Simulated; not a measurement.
The hassium ion Hs+, configuration [Rn] 5f14 6d5 7s2.

Method: scalar-relativistic Kohn-Sham, LDA (Slater exchange, Perdew-Wang correlation), spin-polarised, spherical densities, point nucleus; open shells are filled with parallel spins first (spin-orbit coupling, left out, can overturn this in heavy ions); hard spherical wall at 10 bohr; computed with a radial shooting solver on a logarithmic mesh with Libxc functionals.

Energy parts (hartree):
part                        energy
total                  -42604.1977
kinetic                 55418.6454
electron-nucleus      -112708.0901
Hartree                 15302.6483
exchange-correlation     -617.4014

Orbitals (lengths in bohr, moments of r in powers of bohr; r(90%) holds 90 % of the orbital's charge):
orbital  occ.  eigenvalue (hartree)       <r^4>  r(90%)
1s up       1             -6432.677   7.711e-08  0.0198
1s down     1             -6432.677   7.711e-08  0.0198
2s up       1             -1286.750   9.641e-06  0.0693
2s down     1             -1286.745   9.641e-06  0.0693
2p up       3             -985.8804  0.00001109  0.0717
2p down     3             -985.8759  0.00001109  0.0717
3s up       1             -341.2032   0.0003425   0.169
3s down     1             -341.2009   0.0003425   0.169
3p up       3             -260.6376   0.0004880   0.185
3p down     3             -260.6353   0.0004879   0.185
3d up       5             -209.0180   0.0003893   0.175
3d down     5             -209.0145   0.0003893   0.175
4s up       1             -95.45099    0.006467   0.349
4s down     1             -95.44678    0.006467   0.349
4p up       3             -69.40133     0.01022   0.392
4p down     3             -69.39724     0.01022   0.392
4d up       5             -49.75194     0.01244   0.414
4d down     5             -49.74725     0.01243   0.413
4f up       7             -30.93161     0.01164   0.408
4f down     7             -30.92720     0.01164   0.408
5s up       1             -23.97075     0.09664   0.683
5s down     1             -23.96167     0.09664   0.683
5p up       3             -15.39400      0.1750   0.794
5p down     3             -15.38536      0.1749   0.794
5d up       5              -8.37379      0.3132   0.920
5d down     5              -8.36398      0.3118   0.920
6s up       1              -4.27269       1.924    1.44
6s down     1              -4.22945       1.881    1.44
6p up       3              -2.13007       5.180    1.85
6p down     3              -2.05374       5.047    1.84
5f up       7              -1.94828       1.031    1.23
5f down     7              -1.92623      0.9892    1.22
7s up       1              -0.61879       78.76    3.67
6d up       5              -0.56304       32.20    2.93
7s down     1              -0.54376       94.20    3.85
6d down     0              -0.46905       38.58    3.06
7p up       0              -0.28298       320.7    5.27
7p down     0              -0.24860       399.5    5.59
7d up       0              -0.05865        1361    7.54
7d down     0              -0.04917        1465    7.65
6f up       0               0.02076        1473    7.72
6f down     0               0.02913        1624    7.84

The highest occupied level is 7s down at -14.797 eV. Spin moment in Bohr magnetons: 5. Summed over all electrons, <r^2> = 71.25 bohr^2, which gives a Langevin (diamagnetic) susceptibility term of -56.4 x 10^-6 cm^3/mol. The pressure on the wall is 0.000281 GPa. The density falls to 0.001 e/bohr^3 at r = 4.28 bohr.

The calculation behind this took 0.39 s of wall time on one thread (processor not recorded).
